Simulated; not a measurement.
Harmonic frequencies (cm⁻¹) at PBE0-D4/def2-TZVP from the program: 96, 101, 135, 180, 370, 497, 507, 544, 576, 853, 928, 929, 2218, 2239, 2245.

Q: Which molecule is it?
A. `Cl[SiH][SiH2]Cl`•
B. `[SiH3][Si](Cl)Cl`•
C. `F[Si](F)[SiH3]`•
D. `[SiH3][O][Al][Br]`•

A: B.

Wall times of runs on species here: PBE0-D4/def2-TZVP vibrational analysis (4 runs), 52 s to 2.1 min each. They ran on 4 threads of various Arm Neoverse and Intel Xeon processors (where recorded). Some shared hosts; development build.
